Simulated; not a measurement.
The numbers below are computed, except where a source is named.
Lv I, configuration [Rn] 5f14 6d10 7s2 7p4 (a chosen configuration; the ground configuration is not known).

Code: a radial shooting solver on a logarithmic mesh with Libxc functionals. Model: Dirac Kohn-Sham, PBEsol, spin-unpolarised, spherical densities, finite nucleus; open shells fill j = l - 1/2 first; Fermi nuclear charge, rms radius 6.12 fm (estimated from 0.836 A^(1/3) + 0.57 fm).

Energy parts (eV):
total: -1421184.83
kinetic: 2119139.85
electron-nucleus: -4019330.67
Hartree: 499279.95
exchange-correlation: -20273.96

Orbitals (lengths in bohr, moments of r in powers of bohr; <r^-3> diverges for s and p1/2):
| orbital | occ. | eigenvalue (eV) | <r^4> | <r^-3> | <r> |
|---|---|---|---|---|---|
| 1s1/2 | 2 | -210914.5 | 4.954e-08 | - | 0.009157 |
| 2s1/2 | 2 | -43635.20 | 5.764e-06 | - | 0.03749 |
| 2p1/2 | 2 | -42711.41 | 2.898e-06 | - | 0.02865 |
| 2p3/2 | 4 | -29400.27 | 9.982e-06 | 85100 | 0.04281 |
| 3s1/2 | 2 | -11795.70 | 0.0002103 | - | 0.1001 |
| 3p1/2 | 2 | -11304.03 | 0.0001662 | - | 0.09194 |
| 3p3/2 | 4 | -8065.318 | 0.0004038 | 23550 | 0.1172 |
| 3d3/2 | 4 | -7256.223 | 0.0002407 | 4279 | 0.09964 |
| 3d5/2 | 6 | -6729.839 | 0.0002988 | 2751 | 0.1063 |
| 4s1/2 | 2 | -3435.268 | 0.003933 | - | 0.2148 |
| 4p1/2 | 2 | -3185.235 | 0.003723 | - | 0.2096 |
| 4p3/2 | 4 | -2251.342 | 0.007934 | 7022 | 0.2553 |
| 4d3/2 | 4 | -1854.527 | 0.007406 | 1257 | 0.2462 |
| 4d5/2 | 6 | -1710.084 | 0.008818 | 776.7 | 0.2580 |
| 4f5/2 | 6 | -1190.728 | 0.006999 | 213.8 | 0.2369 |
| 4f7/2 | 8 | -1147.724 | 0.007587 | 192.1 | 0.2423 |
| 5s1/2 | 2 | -928.0002 | 0.05540 | - | 0.4224 |
| 5p1/2 | 2 | -812.6248 | 0.05921 | - | 0.4270 |
| 5p3/2 | 4 | -537.7819 | 0.1239 | 2062 | 0.5147 |
| 5d3/2 | 4 | -367.7673 | 0.1581 | 337.9 | 0.5397 |
| 5d5/2 | 6 | -329.9423 | 0.1893 | 204.2 | 0.5647 |
| 5f5/2 | 6 | -126.9532 | 0.3493 | 43.80 | 0.6347 |
| 5f7/2 | 8 | -118.4208 | 0.3839 | 38.70 | 0.6496 |
| 6s1/2 | 2 | -187.1974 | 0.8750 | - | 0.8446 |
| 6p1/2 | 2 | -143.0748 | 1.108 | - | 0.8904 |
| 6p3/2 | 4 | -80.2990 | 2.699 | 443.0 | 1.108 |
| 6d3/2 | 4 | -27.9815 | 7.083 | 51.52 | 1.364 |
| 6d5/2 | 6 | -22.4256 | 9.520 | 29.24 | 1.459 |
| 7s1/2 | 2 | -20.1141 | 29.12 | - | 1.983 |
| 7p1/2 | 2 | -9.7672 | 65.90 | - | 2.368 |
| 7p3/2 | 2 | -3.6034 | 323.8 | 34.04 | 3.433 |

The highest occupied level is 7p3/2 at -3.603 eV. The electron density at the nucleus is 5.044e+07 e/bohr^3. Summed over all electrons, <r^2> = 95.43 bohr^2, which gives a Langevin (diamagnetic) susceptibility term of -75.6 x 10^-6 cm^3/mol.

Run time: the run behind this took 0.2 s of wall time on one thread (processor not recorded).
